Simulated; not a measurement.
Reactions of C₄H₆O (`C#COCC`).

Computed with an electronic-structure code on PBE0-D4/def2-TZVP structures; ΔE is electronic, products minus reactants. CBS: MP2 limit from def2 TZ/QZ plus the TZ coupled-cluster correction, frozen cores. This one scheme is used for every species. One conformer a species, not always the lowest.

(1) Order these by ΔE at CCSD(T)/CBS, lowest first. (Estimate.)
A. `C#COCC` + `BNC` → `BN(C)CC` + `C#CO`
B. `C#COCC` + `C[Si]N` → `CC[Si]N` + `C#COC`
C. `C#COCC` + `CCF` → `C#CC(C)F` + ethanol
D. `C#COCC` + `NCN` → `C#CNCN` + ethanol
E. `C#COCC` + `C[SiH](N)O` → `CO[SiH](C)N` + `C#COC`

Largest T1 diagnostic: 0.013, for `C[Si]N`.

## Answers

(1) C (-14.0 kcal/mol), D (-8.0 kcal/mol), A (-1.5 kcal/mol), B (+6.0 kcal/mol), E (+17.2 kcal/mol).

Wall-clock times of runs on species here: PBE0-D4/def2-TZVP vibrational analysis (10 runs), 10 s to 17 min each. They ran on 2 to 4 threads of various Arm Neoverse and Intel Xeon processors (where recorded). Some shared hosts; development build.
